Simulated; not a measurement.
The protactinium ion Pa52+, 39 electrons, occupied as [Kr] 4d3. All-electron calculation, Dirac Kohn-Sham, PBE, spin-unpolarised, spherical densities, finite nucleus; open shells fill j = l - 1/2 first; Fermi nuclear charge, rms radius 5.6995 fm. Program: a radial shooting solver on a logarithmic mesh with Libxc functionals.

Unscreened Slater integrals over Kohn-Sham orbitals (cm^-1). Large and small components are both included. Empty in this configuration: 4d5/2.

\begin{tabular}{lr}
integral & value \\ \hline
F0(4d3/2,4d3/2) & 642150 \\
F2(4d3/2,4d3/2) & 324230 \\
F0(4d3/2,4p3/2) & 626690 \\
F2(4d3/2,4p3/2) & 316330 \\
G1(4d3/2,4p3/2) & 379480 \\
G3(4d3/2,4p3/2) & 245970 \\
F0(4d3/2,4p1/2) & 654040 \\
G1(4d3/2,4p1/2) & 417940 \\
F0(4d3/2,4s1/2) & 648520 \\
G2(4d3/2,4s1/2) & 318420 \\
F0(4d3/2,4d5/2) & 634730 \\
F2(4d3/2,4d5/2) & 320880 \\
G2(4d3/2,4d5/2) & 318060 \\
G4(4d3/2,4d5/2) & 217070 \\
F0(4p3/2,4p3/2) & 614890 \\
F2(4p3/2,4p3/2) & 317310 \\
F0(4p3/2,4p1/2) & 639380 \\
G2(4p3/2,4p1/2) & 312870 \\
F0(4p3/2,4s1/2) & 634490 \\
G1(4p3/2,4s1/2) & 416890 \\
F0(4p3/2,4d5/2) & 620050 \\
F2(4p3/2,4d5/2) & 314650 \\
G1(4p3/2,4d5/2) & 384320 \\
G3(4p3/2,4d5/2) & 248100 \\
F0(4p1/2,4p1/2) & 669000 \\
F0(4p1/2,4s1/2) & 662740 \\
G1(4p1/2,4s1/2) & 437920 \\
F0(4p1/2,4d5/2) & 646120 \\
G3(4p1/2,4d5/2) & 260600 \\
F0(4s1/2,4s1/2) & 657320 \\
F0(4s1/2,4d5/2) & 640950 \\
G2(4s1/2,4d5/2) & 316420 \\
F0(4d5/2,4d5/2) & 627690 \\
F2(4d5/2,4d5/2) & 318210 \\
F4(4d5/2,4d5/2) & 217050 \\
\end{tabular}

The run behind this took 0.1 s (wall time) on one thread (processor not recorded).
